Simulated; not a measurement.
Two structures of C3H12Si, singlet, reached by relaxing down either side of one saddle point (PBE0-D4/def2-TZVP). Energies are electronic, without zero-point energy. Computed with an electronic-structure code (basis: def2-TZVPP and def2-QZVPP); correlated methods freeze the cores. Extrapolation: Hartree–Fock as exp(−7.88 √X), correlation as X^−2.97. First:

```
16
angstrom
Si -0.4067 0.4440 -0.7103
C -1.1339 1.1299 0.8745
C -0.7649 -1.3893 -0.8526
C 1.4391 0.7582 -0.7710
H -1.0455 1.1433 -1.8663
H 1.1804 -1.2984 2.5383
H 1.6292 -1.7572 2.1575
H -0.9497 2.2038 0.9604
H -2.2146 0.9717 0.9134
H -0.6926 0.6434 1.7489
H -0.3190 -1.9389 -0.0191
H -1.8406 -1.5822 -0.8443
H -0.3589 -1.7992 -1.7808
H 1.6586 1.8274 -0.7148
H 1.8735 0.3762 -1.6983
H 1.9454 0.2674 0.0645
```

Second:

| atom | x (Å) | y (Å) | z (Å) |
| --- | --- | --- | --- |
| Si1 | 0.4370 | -0.4329 | -0.5286 |
| C2 | -1.7413 | 1.7048 | 2.3392 |
| C3 | -0.1562 | -2.0084 | -1.3473 |
| C4 | 2.0583 | 0.1508 | -1.2602 |
| H5 | -0.5943 | 0.6314 | -0.6913 |
| H6 | -1.0058 | 0.9431 | 2.5956 |
| H7 | 0.6092 | -0.6684 | 0.9341 |
| H8 | -1.2563 | 2.4986 | 1.7717 |
| H9 | -2.5278 | 1.2575 | 1.7319 |
| H10 | -2.1736 | 2.1185 | 3.2500 |
| H11 | 0.5752 | -2.8112 | -1.2241 |
| H12 | -1.1009 | -2.3439 | -0.9131 |
| H13 | -0.3129 | -1.8560 | -2.4183 |
| H14 | 2.3990 | 1.0686 | -0.7755 |
| H15 | 1.9531 | 0.3533 | -2.3292 |
| H16 | 2.8374 | -0.6057 | -1.1351 |

Question: Which bonds change from the first to the second?

Answer: C₃H₁₀Si (C[SiH](C)C) + H₂ → C₂H₈Si (C[SiH2]C) + CH₄; bonds formed: Si1–H7, C2–H6; bonds broken: Si1–C2, H6–H7.

Question: Give the saddle point's structure and its height above each. (To be estimated.)

Answer: Computed: 71.61 kcal/mol above the first and 77.58 kcal/mol above the second (CCSD(T) at an estimated basis limit (MP2 extrapolated from triple and quadruple zeta, plus CCSD(T) − MP2 in triple zeta)).
Si1  (0.018, -0.008, -0.304)
C2  (-1.064, 1.045, 1.289)
C3  (-0.592, -1.701, -0.804)
C4  (1.744, 0.575, -0.716)
H5  (-0.835, 0.900, -1.177)
H6  (-0.119, 0.071, 1.339)
H7  (0.662, -0.725, 1.151)
H8  (-0.786, 2.056, 0.992)
H9  (-2.071, 0.805, 0.948)
H10  (-1.038, 0.979, 2.386)
H11  (0.155, -2.474, -0.617)
H12  (-1.489, -1.956, -0.232)
H13  (-0.866, -1.698, -1.863)
H14  (2.003, 1.437, -0.095)
H15  (1.787, 0.896, -1.761)
H16  (2.488, -0.202, -0.537)
(Å)

T1 diagnostic: at most 0.011.

For scale, one of the runs: CCSD(T)/def2-TZVPP, 303 basis functions, launched by `dft run in.yaml --threads 8 --pin off --events-out ev --progress --plain --max-ram 19148MiB`. The run took 2.7 min on 8 CPU threads of an Arm Neoverse V1 (shared host), with 11 GiB of host memory at its peak.
